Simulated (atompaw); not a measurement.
# Which change was made? (U, PAW (atompaw))

```json
{
 "Element": "U (Z = 92)",
 "Generator": "atompaw 4.2.0.5",
 "Type": "PAW",
 "Functional": "LDA (PW92)",
 "Relativity": "scalar-relativistic",
 "Frozen core": "[Xe] 4f14 5d10",
 "Valence charge": "14",
 "Reference configuration": "5f3 6s2 6p6 6d1 7s2 7p0",
 "Partial waves": "6s (bound): rc 2.35 bohr; 7s (bound): rc 2.15 bohr; 6p (bound): rc 2.30 bohr; 7p (bound, empty): rc 3.00 bohr; 6d (bound): rc 3.00 bohr; 6d channel at 0.2 Ry: rc 3.00 bohr; 5f (bound): rc 2.00 bohr; 5f channel at 0.25 Ry: rc 3.00 bohr",
 "Local potential": "vpsmatchnc scheme with l = 4 at 0 Ry, radius 2.50 bohr",
 "Core correction": "smooth core density matched at 1.65 bohr",
 "Augmentation charge": "sinc compensation charge, radius 2.95 bohr; PAW radius 3.00 bohr; waves and projectors: custom polynom2 7 10 vanderbiltortho"
}
```

Cutoffs, loose and tight: the cutoffs (Ry, on a coarse ladder) from which the occupation-weighted sum of valence levels, in a spherical-Bessel basis at the reference potential, stays within 10 and 1 mRy of its value at 400 Ry. They see the waves, projectors and local potential, not the compensation charge or the core.

The base gives: outcome: generated; cutoff, loose: 25 Ry; cutoff, tight: 100 Ry; bound ghosts: s.

After one change the result is: outcome: generated; cutoff, loose: 35 Ry; cutoff, tight: 80 Ry; bound ghosts: s. Which change was it?
A. all radii scaled by about 1.28 (s 3.02, p 2.96, d 3.86, f 2.56 bohr); local potential vpsmatchnc scheme with l = 4 at 0 Ry, radius 3.22 bohr; augmentation sinc compensation charge, radius 3.78 bohr; PAW radius 3.86 bohr; waves and projectors: custom polynom2 7 10 vanderbiltortho; core correction smooth core density matched at 2.12 bohr
B. all radii scaled by about 0.75 (s 1.76, p 1.72, d 2.24, f 1.50 bohr); local potential vpsmatchnc scheme with l = 4 at 0 Ry, radius 1.86 bohr; augmentation sinc compensation charge, radius 2.20 bohr; PAW radius 2.24 bohr; waves and projectors: custom polynom2 7 10 vanderbiltortho; core correction smooth core density matched at 1.24 bohr
C. all radii scaled by about 0.96 (s 2.26, p 2.22, d 2.88, f 1.92 bohr); local potential vpsmatchnc scheme with l = 4 at 0 Ry, radius 2.40 bohr; augmentation sinc compensation charge, radius 2.84 bohr; PAW radius 2.88 bohr; waves and projectors: custom polynom2 7 10 vanderbiltortho; core correction smooth core density matched at 1.58 bohr
D. all radii scaled by about 1.09 (s 2.56, p 2.52, d 3.28, f 2.18 bohr); local potential vpsmatchnc scheme with l = 4 at 0 Ry, radius 2.74 bohr; augmentation sinc compensation charge, radius 3.22 bohr; PAW radius 3.28 bohr; waves and projectors: custom polynom2 7 10 vanderbiltortho; core correction smooth core density matched at 1.80 bohr

D. The others give: all radii scaled by about 0.96 (s 2.26, p 2.22, d 2.88, f 1.92 bohr); local potential vpsmatchnc scheme with l = 4 at 0 Ry, radius 2.40 bohr; augmentation sinc compensation charge, radius 2.84 bohr; PAW radius 2.88 bohr; waves and projectors: custom polynom2 7 10 vanderbiltortho; core correction smooth core density matched at 1.58 bohr → outcome: generated; cutoff, loose: 25 Ry; cutoff, tight: 140 Ry; bound ghosts: s, p | all radii scaled by about 0.75 (s 1.76, p 1.72, d 2.24, f 1.50 bohr); local potential vpsmatchnc scheme with l = 4 at 0 Ry, radius 1.86 bohr; augmentation sinc compensation charge, radius 2.20 bohr; PAW radius 2.24 bohr; waves and projectors: custom polynom2 7 10 vanderbiltortho; core correction smooth core density matched at 1.24 bohr → outcome: failed: atompaw: The overlap operator has at least one negative eigenvalue! | all radii scaled by about 1.28 (s 3.02, p 2.96, d 3.86, f 2.56 bohr); local potential vpsmatchnc scheme with l = 4 at 0 Ry, radius 3.22 bohr; augmentation sinc compensation charge, radius 3.78 bohr; PAW radius 3.86 bohr; waves and projectors: custom polynom2 7 10 vanderbiltortho; core correction smooth core density matched at 2.12 bohr → outcome: generated; cutoff, loose: 35 Ry; cutoff, tight: 70 Ry; bound ghosts: none.

Run times: 5 timed runs behind this (1 unconverged or failed) lasted 14 to 15 s of wall time each (median 15 s), on one thread (processor not recorded).
